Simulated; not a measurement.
Species: the bohrium ion Bh4+. Configuration: [Hg] 5f14 6p5 6d3 7s1 (not the ground configuration). All-electron calculation, scalar-relativistic Kohn-Sham, PBEsol, spin-polarised, spherical densities, point nucleus; open shells are filled with parallel spins first (spin-orbit coupling, left out, can overturn this in heavy ions). Program: a radial shooting solver on a logarithmic mesh with Libxc functionals.

Normalised radial functions P(r) = r R(r), r in bohr:

r            7s up  6d down  7s down
0.0007404   0.0476   0.0000   0.0464
0.001011    0.0554   0.0000   0.0540
0.001371    0.0633   0.0001   0.0617
0.001858    0.0707   0.0001   0.0689
0.002518    0.0764   0.0002   0.0744
0.00344     0.0785   0.0005   0.0765
0.004662    0.0743   0.0012   0.0724
0.006318    0.0607   0.0026   0.0591
0.008563    0.0346   0.0055   0.0337
0.0117     -0.0061   0.0116  -0.0060
0.01585    -0.0548   0.0235  -0.0534
0.02149    -0.0982   0.0454  -0.0957
0.02912    -0.1110   0.0818  -0.1082
0.03978    -0.0642   0.1350  -0.0626
0.05392     0.0404   0.1897   0.0394
0.07307     0.1419   0.2098   0.1382
0.09903     0.1284   0.1392   0.1250
0.1353     -0.0498  -0.0508  -0.0486
0.1834     -0.2089  -0.2498  -0.2035
0.2485     -0.0918  -0.2491  -0.0892
0.3368      0.2182   0.0487   0.2128
0.4601      0.2392   0.3904   0.2323
0.6236     -0.1731   0.3320  -0.1701
0.8451     -0.4475  -0.1571  -0.4340
1.145      -0.1282  -0.6813  -0.1153
1.565       0.5132  -0.8678   0.5095
2.121       0.8130  -0.6767   0.8022
2.874       0.5910  -0.3453   0.6004
3.895       0.2257  -0.1051   0.2393
5.321       0.0390  -0.0158   0.0451
7.211       0.0027  -0.0010   0.0036

7s up: eigenvalue -44.289 eV, 6 radial nodes at r = 0.0112, 0.0485, 0.126, 0.272, 0.558, 1.22 bohr, <r> = 2.29 bohr, 90 % of the charge inside 3.20 bohr. 6d down (empty): eigenvalue -42.866 eV, 3 radial nodes at r = 0.126, 0.324, 0.778 bohr, <r> = 1.76 bohr, 90 % of the charge inside 2.58 bohr. 7s down (empty): eigenvalue -40.786 eV, 6 radial nodes at r = 0.0112, 0.0485, 0.126, 0.272, 0.558, 1.21 bohr, <r> = 2.32 bohr, 90 % of the charge inside 3.25 bohr.

Time and hardware: the calculation behind this took 0.53 s of wall time on one thread (processor not recorded).
